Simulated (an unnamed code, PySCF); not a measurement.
Species: TeF₃ (charge +1, singlet). SMILES: F[Te+](F)F
Geometry: optimised at B3LYP-D3(BJ)/def2-TZVP (unnamed code).

Property: vertical ionisation energy (to the doublet state of charge +2; each state is the SCF solution reached for its spin; the UHF <S^2> is 0.87 for the doublet (pure: 0.75)), in eV. Conventions: valence correlation only, UHF/UKS for unpaired electrons, spin-orbit terms neglected. The frozen core is the preceding noble-gas configuration, with the filled d and f shells of earlier blocks. Past Kr the def2 sets carry scalar-relativistic core potentials. Basis-set limits of correlation are two-point, X^-3; Hartree-Fock from the larger set. The MP2 jump from 21.12 eV (def2-SVPD) to 22.14 eV (def2-TZVPPD), while HF falls from 20.75 to 20.57 eV, is too large for an ordinary basis-set effect: the doublet may have reached different UHF solutions, so the def2-SVPD rows and the larger-basis HF and MP2 rows should not be read as one convergence series.

```json
[
 {"level": "HF/def2-SVPD", "program": "unnamed code", "vertical ionisation energy (eV)": "20.75"},
 {"level": "HF/def2-TZVPPD", "program": "unnamed code", "vertical ionisation energy (eV)": "20.57"},
 {"level": "HF/def2-QZVPPD", "program": "unnamed code", "vertical ionisation energy (eV)": "20.56"},
 {"level": "SVWN5/def2-TZVPD", "program": "unnamed code", "vertical ionisation energy (eV)": "20.59"},
 {"level": "PBE/def2-TZVPD", "program": "unnamed code", "vertical ionisation energy (eV)": "20.25"},
 {"level": "r2SCAN/def2-TZVPD", "program": "unnamed code", "vertical ionisation energy (eV)": "20.50"},
 {"level": "B3LYP/def2-TZVPD", "program": "unnamed code", "vertical ionisation energy (eV)": "20.75"},
 {"level": "PBE0/def2-TZVPD", "program": "unnamed code", "vertical ionisation energy (eV)": "20.72"},
 {"level": "BHLYP/def2-TZVPD", "program": "unnamed code", "vertical ionisation energy (eV)": "21.06"},
 {"level": "CAM-B3LYP/def2-TZVPD", "program": "unnamed code", "vertical ionisation energy (eV)": "20.97"},
 {"level": "wB97M-V/def2-TZVPD", "program": "unnamed code", "vertical ionisation energy (eV)": "20.84"},
 {"level": "wB97X-V/def2-TZVPD", "program": "unnamed code", "vertical ionisation energy (eV)": "20.87"},
 {"level": "B2PLYP/def2-TZVPD", "program": "unnamed code", "vertical ionisation energy (eV)": "20.78"},
 {"level": "MP2/def2-SVPD", "program": "unnamed code", "vertical ionisation energy (eV)": "21.12"},
 {"level": "RI-MP2/def2-TZVPPD", "program": "unnamed code", "vertical ionisation energy (eV)": "22.14"},
 {"level": "RI-MP2/def2-QZVPPD", "program": "unnamed code", "vertical ionisation energy (eV)": "22.20"},
 {"level": "RI-MP2/CBS(def2-TZVPPD,def2-QZVPPD)", "program": "unnamed code", "vertical ionisation energy (eV)": "22.25"},
 {"level": "SCS-MP2/def2-SVPD", "program": "unnamed code", "vertical ionisation energy (eV)": "21.17"},
 {"level": "CCSD/def2-SVPD", "program": "unnamed code", "vertical ionisation energy (eV)": "20.92"},
 {"level": "CCSD(T)/def2-SVPD", "program": "unnamed code", "vertical ionisation energy (eV)": "20.80"}
]
```

For comparison, minus the highest occupied orbital energy (PySCF): 17.28 eV at TPSSh/def2-TZVPD, 19.76 eV at M06-2X/def2-TZVPD, 21.77 eV at HF/def2-TZVPD.
